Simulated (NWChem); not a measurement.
System: C₂H₆F₂OSi; SMILES OC[C@@H](F)[SiH2]F

NWChem printed, in part:

```
             Northwest Computational Chemistry Package (NWChem) 7.3.0
             --------------------------------------------------------

 C1  symmetry detected

                             Geometry "geometry" -> ""
                             -------------------------

 Output coordinates in angstroms (scale by  1.889725989 to convert to a.u.)

  No.       Tag          Charge          X              Y              Z
 ---- ---------------- ---------- -------------- -------------- --------------
    1 O                    8.0000    -0.12148516    -2.74290287     0.30727765
    2 C                    6.0000    -0.71657411    -1.54756501    -0.09873368
    3 C                    6.0000     0.13395540    -0.35247538     0.27613363
    4 F                    9.0000     1.38451946    -0.52889907    -0.32772873
    5 Si                  14.0000    -0.53930590     1.34119656    -0.24835964
    6 F                    9.0000     0.38660880     2.49299208     0.42683247
    7 H                    1.0000     0.77671359    -2.73655582    -0.04570752
    8 H                    1.0000    -1.69581569    -1.47066393     0.40149192
    9 H                    1.0000    -0.90628139    -1.53370395    -1.19264625
   10 H                    1.0000     0.30047375    -0.36694589     1.36953395
   11 H                    1.0000    -1.93094502     1.51123795     0.25646273
   12 H                    1.0000    -0.46642343     1.48650802    -1.72665449

 Effective nuclear repulsion energy (a.u.)     316.8477420898

  xc_inp: hfexch multiplicative factor not found.

                                 NWChem DFT Module
                                 -----------------

 Summary of "ao basis" -> "ao basis" (spherical)
 ------------------------------------------------------------------------------
       Tag                 Description            Shells   Functions and Types
 ---------------- ------------------------------  ------  ---------------------
 O                          def2-svp                 6       14   3s2p1d
 C                          def2-svp                 6       14   3s2p1d
 F                          def2-svp                 6       14   3s2p1d
 Si                         def2-svp                 8       18   4s3p1d
 H                          def2-svp                 3        5   2s1p

[...]

                                NWChem TDDFT Module
                                -------------------

            General Information
            -------------------
           No. of orbitals :     236
            Alpha orbitals :     118
             Beta orbitals :     118
        Alpha frozen cores :       0
         Beta frozen cores :       0
     Alpha frozen virtuals :       0
      Beta frozen virtuals :       0
         Spin multiplicity :       1
    Number of AO functions :     118
        Use of symmetry is : off
      Symmetry adaption is : off
         Schwarz screening :  0.10D-07

              XC Information
              --------------
              Hartree-Fock (Exact) Exchange   1.00

             TDDFT Information
             -----------------
          Calculation type : CIS
         Wavefunction type : Restricted singlets
          No. of electrons :      58
           Alpha electrons :      29
            Beta electrons :      29
              No. of roots :       6
          Max subspacesize :    5200
            Max iterations :     100
               Target root :       1
           Target symmetry : none
      Symmetry restriction : off
                 Algorithm : Optimal
        Davidson threshold :  0.10D-03

    6 smallest eigenvalue differences (eV)
--------------------------------------------------------
  No. Spin  Occ  Vir  Irrep   E(Occ)    E(Vir)   E(Diff)
--------------------------------------------------------
    1    1   29   30 a        -0.452     0.135    15.963
    2    1   28   30 a        -0.471     0.135    16.503
    3    1   29   31 a        -0.452     0.168    16.873
    4    1   27   30 a        -0.501     0.135    17.312
    5    1   28   31 a        -0.471     0.168    17.412
    6    1   29   32 a        -0.452     0.189    17.425
--------------------------------------------------------

  Entering Davidson iterations
  Restricted singlet excited states

  Iter   NTrls   NConv    DeltaV     DeltaE      Time
  ----  ------  ------  ---------  ---------  ---------
    1      6       0     0.10E+00   0.10+100        4.5
    2     12       0     0.61E-01   0.46E-01        4.5
    3     18       0     0.54E-01   0.10E-01        4.5
    4     24       0     0.44E-01   0.10E-01        4.5
    5     30       0     0.20E-01   0.32E-02        4.5
    6     36       0     0.13E-01   0.77E-03        4.5
    7     42       0     0.81E-02   0.28E-03        4.5
    8     48       0     0.40E-02   0.80E-04        4.5
    9     54       1     0.17E-02   0.13E-04        4.6
   10     59       2     0.78E-03   0.23E-05        4.6
   11     63       3     0.33E-03   0.36E-06        4.4
   12     66       5     0.12E-03   0.49E-07        4.5
   13     67       6     0.45E-04   0.56E-08        4.2
  ----  ------  ------  ---------  ---------  ---------
  Convergence criterion met

  Ground state a        -641.569066398761 a.u.

  ----------------------------------------------------------------------------
  Root   1 singlet a              0.344619101 a.u.                9.3776 eV
  ----------------------------------------------------------------------------
     Transition Moments    X  0.17830   Y -0.00723   Z -0.01956
     Dipole Oscillator Strength                    0.0074037728
     Electric Quadrupole                           0.0000005147
     Magnetic Dipole                               0.0000031158
     Total Oscillator Strength                     0.0074074032

[...]
```

Level: Hartree-Fock/def2-SVP, CIS. Structure relaxed at the PBE0/def2-SVP level.

**Question.** Reconstruct the input file.

**Answer.** One answer among several that fit: the input that was run:
```
start job
memory heap 200 mb stack 900 mb global 1100 mb
geometry units angstroms noautoz
  O     -0.205987    -2.737208     0.310370
  C     -0.691048    -1.530380    -0.195684
  C      0.121068    -0.355322     0.306184
  F      1.448081    -0.573263    -0.082691
  Si    -0.407011     1.350466    -0.332814
  F      0.428863     2.483513     0.477960
  H      0.737768    -2.759836     0.109835
  H     -1.736442    -1.420635     0.136221
  H     -0.698112    -1.523492    -1.305967
  H      0.105334    -0.362179     1.412153
  H     -1.857052     1.564848    -0.064783
  H     -0.088207     1.477126    -1.779916
end
basis spherical
  O library def2-svp
  C library def2-svp
  F library def2-svp
  Si library def2-svp
  H library def2-svp
end
dft
  xc hfexch
  iterations 150
end
tddft
  cis
  nroots 6
  notriplet
end
task tddft energy
```
